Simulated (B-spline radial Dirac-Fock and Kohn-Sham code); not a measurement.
## Ionisation of each subshell: At⁶¹⁺

System: At⁶¹⁺ in the configuration [Ar] 3d6; nuclear rms radius 5.5391 fm (A = 210).

Input of the calculation (task.json; shells as n, l, electrons):

```json
{"items": [{
  "Z": 85,
  "q": 61,
  "cfg": [[1, 0, 2], [2, 0, 2], [2, 1, 6], [3, 0, 2], [3, 1, 6], [3, 2, 6]],
  "A": 210,
  "rrms": 5.5391,
  "do": ["binding"]
}]}
```

Run with: `python xray_run.py task.json out`

Level of theory: ΔSCF Dirac-Fock with Breit, self-energy and vacuum polarisation, finite nucleus, configuration average; a radial B-spline solver. No correlation. Energies are counted from the vacuum level.

All terms are in eV, carry their sign (relaxation lowers the binding energy) and add up to the binding energy; ⟨r⟩ is the mean radius of the orbital in the initial state.

```tsv
subshell	−ε (Koopmans)	relaxation	Breit	QED	binding energy	⟨r⟩ (bohr)
1s	100602.5	-48.30	-365.19	-193.96	99995.0	0.015
2s	21730.0	-15.14	-44.51	-30.97	21639.4	0.063
2p1/2	21052.3	-19.08	-72.10	-1.55	20959.5	0.052
2p3/2	18422.8	-15.58	-40.67	-3.86	18362.7	0.061
3s	8095.1	-2.20	-10.20	-7.94	8074.7	0.159
3p1/2	7805.4	-2.75	-16.52	-0.73	7785.4	0.150
3p3/2	7152.6	-2.11	-9.13	-1.21	7140.1	0.164
3d	6667.9	-2.96	-5.97	0.19	6659.1	0.146
```

For the deepest level, K (1s), the Breit terms make up -0.365 % of the binding energy, QED -0.194 % and orbital relaxation -0.048 %.

Spin-orbit splittings: 2p 2596.8 eV, 3p 645.3 eV.

Going to the tabulated ground configuration of the next ion removes an electron from M4,5 (3d), computed at 6659.1 eV. NIST lists 6604 ± 12 eV as the ionisation energy of this species (theoretical), -55.13 eV from the computed value. Where a p, d or f shell is open in either ion the computed value averages over both j values and all terms, while the table refers to the lowest levels; that difference holds spin-orbit splitting (largest in heavy or highly charged ions), term energies where several electrons share open shells, and correlation, and it can reach 10 % or more.
